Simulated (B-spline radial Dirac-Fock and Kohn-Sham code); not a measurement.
**Hs⁴⁺ 6s: cross section and angular parameters**

System: Hs⁴⁺, [Rn] 5f14 6d4 (predicted ground configuration); threshold 156.3 eV (orbital energy of the model). These are calculated numbers from a radial B-spline solver; the model is Dirac-Hartree-Slater photoionisation with a Latter tail; cross sections with all multipoles, angular parameters from the dipole term and its interference with E2.

For linearly polarised light dσ/dΩ = σ/(4π) [1 + β P₂(cos θ) + (δ + γ cos²θ) sin θ cos φ], with θ from the polarisation vector and φ the angle between the beam and the projection of the electron momentum on the plane normal to the polarisation.

```tsv
hν (eV)	σ (kb)	β	γ
211	68.3	-0.707	-0.017
221	62.1	-0.716	-0.032
278	40.4	-0.658	-0.064
296	36.2	-0.619	-0.061
490	16.1	-0.162	0.101
491	16.0	-0.160	0.102
502	15.5	-0.137	0.113
504	15.4	-0.133	0.115
528	14.4	-0.086	0.138
567	13.0	-0.012	0.175
803	7.91	0.342	0.380
1000	5.76	0.536	0.510
1050	5.37	0.576	0.537
1390	3.57	0.785	0.685
1820	2.38	0.949	0.798
2000	2.06	0.999	0.826
2840	1.20	1.163	0.882
2984.4	1.11	1.184	0.884
4000	?	?	?
4500	0.576	1.333	0.831
5180	0.456	1.374	0.779
5740	0.384	1.401	0.730
6560	0.306	1.434	0.655
9251.7	0.170	1.510	0.420
12000	0.108	1.558	0.216
15000	0.0722	1.593	0.044
```

Q: Give the values at 4000 eV.

A: σ = 0.698 kb, β = 1.295, γ = 0.861.
